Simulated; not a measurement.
Results of a calculation; reference values are marked as such.
Minus the highest occupied eigenvalue as an estimate of the ionisation energy, Po20+ to Po39+. The LB94 potential has the -1/r tail that LDA and GGA lack but no energy functional. Code: a radial shooting solver on a logarithmic mesh with Libxc functionals. Model: scalar-relativistic Kohn-Sham, LB94 model potential, spin-polarised, spherical densities, finite nucleus; open shells are filled with parallel spins first (spin-orbit coupling, left out, can overturn this in heavy ions); Fermi nuclear charge, rms radius 5.5628 fm.

species	configuration	HOMO	-e(HOMO) (eV)	<r> (bohr)	IE, NIST (eV)	kind
Po20+	[Kr] 4d10 4f14 5s2 5p2	5p up	528.83	0.811	560	theory
Po21+	[Kr] 4d10 4f14 5s2 5p1	5p up	557.71	0.803	590	theory
Po22+	[Kr] 4d10 4f14 5s2	5s	667.90	0.735	670	theory
Po23+	[Kr] 4d10 4f14 5s1	5s up	700.15	0.729	700	theory
Po24+	[Kr] 4d10 4f14	4f	784.14	0.408	740	theory
Po25+	[Kr] 4d10 4f13	4f down	835.19	0.402	800	theory
Po26+	[Kr] 4d10 4f12	4f down	887.37	0.397	870	theory
Po27+	[Kr] 4d10 4f11	4f down	940.66	0.391	930	theory
Po28+	[Kr] 4d10 4f10	4f down	995.04	0.386	990	theory
Po29+	[Kr] 4d10 4f9	4f down	1050.5	0.381	1060	theory
Po30+	[Kr] 4d10 4f8	4f down	1107.0	0.376	1120	theory
Po31+	[Kr] 4d10 4f7	4f up	1174.7	0.371	1180	theory
Po32+	[Kr] 4d10 4f6	4f up	1233.9	0.367	1250	theory
Po33+	[Kr] 4d10 4f5	4f up	1294.1	0.362	1320	theory
Po34+	[Kr] 4d10 4f4	4f up	1355.3	0.358	1380	theory
Po35+	[Kr] 4d10 4f3	4f up	1417.5	0.354	1440	theory
Po36+	[Kr] 4d10 4f2	4f up	1480.7	0.350	1510	theory
Po37+	[Kr] 4d10 4f1	4f up	1544.9	0.346	1570	theory
Po38+	[Kr] 4d10	4d	1876.3	0.367	1865	theory
Po39+	[Kr] 4d9	4d down	1937.9	0.364	1923	theory

Reference values: NIST Atomic Spectra Database (exp. = measured, semi-emp. = semi-empirical, theory = theoretical value adopted there). Open shells are spherical and high-spin; term and fine-structure splittings are not resolved. Spin-orbit splitting is averaged out at the scalar-relativistic level.

Run times: 20 timed runs behind this took 0.15 to 0.22 s of wall time each (median 0.18 s), on one thread (processor not recorded).
